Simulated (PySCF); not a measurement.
Isomers of C7H15OPSi, one conformer each; single-point electronic energies without zero-point terms and without any empirical dispersion term.

All values: PBE0/pcSseg-1 (PySCF, non-relativistic), each on one gas-phase PBE0-D3(BJ)/def2-SVP geometry that isn't relaxed in the solvent. The solvent is an IEF-PCM continuum (cavity from Bondi-type radii × 1.2). Specific hydrogen bonds and non-electrostatic terms are outside this model.

| isomer | relative energy, gas (kcal/mol) | dipole (D) |
| --- | --- | --- |
| `O(C)C1CCP(C=1[SiH3])CC` | 0.0 | 4.25 |
| `COC1=C([SiH3])P1C(C)(C)C` | 29.5 | 2.20 |

Problem. How do the relative energies look in chloroform (ε = 4.711)?

Solution. 
| isomer | relative energy, solvent (kcal/mol) | E(solvent) − E(gas) (kcal/mol) | dipole in solvent (D) |
| --- | --- | --- | --- |
| `O(C)C1CCP(C=1[SiH3])CC` | 0.0 | -4.0 | 5.37 |
| `COC1=C([SiH3])P1C(C)(C)C` | 31.0 | -2.5 | 2.73 |

The order is unchanged. Conformers: `[CH3:1][CH2:2][P:3]1[CH2:4][CH2:5][C:6]([O:7][CH3:8])=[C:9]1[SiH3:10]` with C1–C2–P3–C4 -81°, C5–C6–O7–C8 11°, C2–P3–C4–C5 -81°, P3–C4–C5–C6 -22°, C4–C5–C6–O7 -168°, C2–P3–C9–C6 90°; `[CH3:1][O:2][C:3]1=[C:4]([SiH3:5])[P:6]1[C:7]([CH3:8])([CH3:9])[CH3:10]` with C1–O2–C3–C4 0°. `O(C)C1CCP(C=1[SiH3])CC` gains most from the continuum, and it has the largest gas-phase dipole. The gains span 1.5 kcal/mol, the gas-phase energies 29.5 kcal/mol.

Timing: 4 timed runs behind this (PBE0/pcSseg-1 NMR shielding; inputs of 25 atoms) took 68 s to 2.5 min of wall time each, on one thread of Arm Neoverse N1 or Arm Neoverse V1. The hosts were shared with other jobs.
